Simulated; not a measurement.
Reaction (formal exchange of groups at the Si–N bond): `BNBN[SiH3]` + `CC1=C(Cl)C1` → `[SiH3]C1=C(Cl)C1` + `BNBNC`

Isolated molecules relaxed with PBE0-D4/def2-TZVP; ΔE leaves out vibrations. CCSD(T)/CBS is the MP2 limit (def2-TZVPP, def2-QZVPP) plus CCSD(T) − MP2 in def2-TZVPP, frozen cores. DFT in def2-TZVPP. Each species was taken in one conformer, which may not be the lowest.

```
             level  ΔE (kcal/mol)  difference from CCSD(T)/CBS
           PBE0-D4           17.5                         -0.4
           ωB97X-V           17.8                         -0.1
           ωB97M-V           18.1                          0.2
            r2SCAN           17.5                         -0.4
    MP2/def2-TZVPP           18.3                          0.4
   CCSD/def2-TZVPP           17.9                          0.0
CCSD(T)/def2-TZVPP           17.5                         -0.4
     HF/def2-QZVPP           19.3                          1.4
      HF/CBS(def2)           19.3                          1.4
     MP2/CBS(def2)           18.7                          0.8
       CCSD(T)/CBS           17.9                            0
```

Largest T1 diagnostic among the species: 0.013.

In def2-TZVPP, CCSD(T) changes the Hartree–Fock value by −1.7 kcal/mol (the triples alone add −0.4 kcal/mol) and MP2 changes it by −0.9 kcal/mol. From PBE to PBE0 (25 % exact exchange), in def2-TZVPP and without D4, ΔE moves by +1.4 kcal/mol.

CCSD(T)/CBS has its own doubt, a few kJ/mol and more with outer-core shells, so smaller differences from it don't rank the levels.

Wall-clock times of runs on species here (10 to 13 atoms): PBE0-D4/def2-TZVPP single point (4 runs), 1.5 to 3.9 s each; B97M-V/def2-TZVPP single point, 3.9 s; wB97M-V/def2-TZVPP single point (4 runs), 4.9 to 14 s each; MP2/def2-QZVPP single point (4 runs), 15 to 34 s each; PBE0-D4/def2-TZVP vibrational analysis, 88 s; CCSD(T)/def2-TZVPP single point (4 runs), 40 s to 3 min each. They ran on 4 threads of various Arm Neoverse and Intel Xeon processors. The hosts were shared, and the program was a development build.
